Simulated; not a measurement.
Q: Species: Hs4+. Configuration: [Rn] 5f14 7s(up 0.5, down 0.5) 6d(up 2.5, down 0.5) (fractional occupations, a model configuration). Calculated with a radial shooting solver on a logarithmic mesh with Libxc functionals: scalar-relativistic Kohn-Sham, r2SCAN, spin-polarised, spherical densities, finite nucleus; meta-GGA in the generalised Kohn-Sham scheme; Fermi nuclear charge, rms radius 5.97 fm (estimated from 0.836 A^(1/3) + 0.57 fm). Some entries of the table are withheld. Estimate them.

orbital  occ.  eigenvalue (Ry)  <r^2> (bohr^2)
1s down     1        -12814.30       0.0001598
1s up       1        -12814.30       0.0001598
2s up       1        -2568.192        0.002333
2s down     1        -2568.184        0.002333
2p up       3        -1979.280        0.002341
2p down     3        -1979.273        0.002341
3s up       1        -684.7056         0.01509
3s down     1        -684.7047         0.01509
3p up       3        -526.2973         0.01763
3p down     3        -526.2962         0.01763
3d up       5        -422.1831         0.01499
3d down     5        -422.1788         0.01499
4s up       1        -194.2177         0.06765
4s down     1        -194.2130         0.06765
4p up       3        -142.7697         0.08376
4p down     3        -142.7666         0.08376
4d up       5        -102.9274         0.09044
4d down     5        -102.9228         0.09044
4f up       7        -64.85832         0.08291
4f down     7        -64.85340         0.08290
5s up       1        -50.74777          0.2673
5s down     1        -50.73205          0.2674
5p up       3        -33.95988          0.3528
5p down     3        -33.94759          0.3529
5d up       5        -19.71082          0.4598
5d down     5        -19.70114          0.4597
6s up       1        -11.18594           1.175
6s down     1        -11.13564           1.162
6p up       3         -6.88126           1.814
6p down     3         -6.76684           1.787
5f up       7              (1)          0.7472
5f down     7              (2)          0.7396
6d up     2.5         -3.44306           3.361
6d down   0.5         -3.29154           3.409
7s up     0.5         -3.24398             (3)
7s down   0.5         -3.12649             (4)

A: 
(1) 5f up eigenvalue (Ry): -6.58490
(2) 5f down eigenvalue (Ry): -6.56164
(3) 7s up <r^2> (bohr^2): 5.648
(4) 7s down <r^2> (bohr^2): 5.860

Time and hardware: the calculation behind this took 0.41 s on one thread (processor not recorded).
